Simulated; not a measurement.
Ag(pzH)(SiH3) (C3H7AgN2Si), relaxed as a singlet with RKS PBE-D4/def2-SVP, starting from the GFN2-xTB geometry. Force threshold 0.02 eV/Å.

In the def2 sets Ag takes a core potential; there is no spin–orbit coupling. The relaxation made no stability test and no search for a lower SCF solution. No other spin state of charge 0 was run.

Start:

```xyz
14

Ag   -1.329   -0.107   -0.795
C     1.748    0.792   -0.052
C     2.795    0.708    0.872
C     2.304   -0.078    1.888
N     0.703    0.109    0.372
N     1.048   -0.415    1.545
Si   -3.513   -0.448   -1.894
H     1.722    1.313   -0.989
H     3.763    1.157    0.801
H     2.751   -0.410    2.803
H     0.396   -0.985    2.060
H    -3.724    0.169   -3.234
H    -4.733    0.042   -1.191
H    -3.933   -1.848   -2.186
```

Task: Estimate the energy that the relaxation releases and the steps that it takes.

Result: 5.5 kcal/mol, in 8 steps; 14 s on 4 threads of Arm Neoverse V1 on a shared host. No frequencies were taken in this run, so the end may be a saddle point.

Task: Does the start keep its bonding?

Result: By distances, no bond broke or formed. The bond that changes most is Ag1–N5, from 2.35 to 2.22 Å (atoms count from 1).

Task: Predict the relaxed structure.

Result: 
```xyz
14

Ag   -1.301   -0.119   -0.778
C     1.765    0.834   -0.121
C     2.764    0.702    0.870
C     2.189   -0.104    1.851
N     0.656    0.159    0.229
N     0.934   -0.399    1.421
Si   -3.428   -0.467   -1.794
H     1.788    1.383   -1.069
H     3.770    1.132    0.873
H     2.572   -0.481    2.805
H     0.220   -0.967    1.882
H    -3.573    0.190   -3.152
H    -4.594    0.064   -0.983
H    -3.764   -1.926   -2.035
```
Bond lengths: 2 × C–C 1.39 to 1.41 Å; 2 × C–N 1.34 to 1.36 Å; 1 × Ag–N 2.22 Å; 1 × Ag–Si 2.38 Å; 1 × N–N 1.35 Å; 3 × H–Si 1.52 Å; 3 × C–H 1.09 to 1.10 Å; 1 × H–N 1.02 Å.
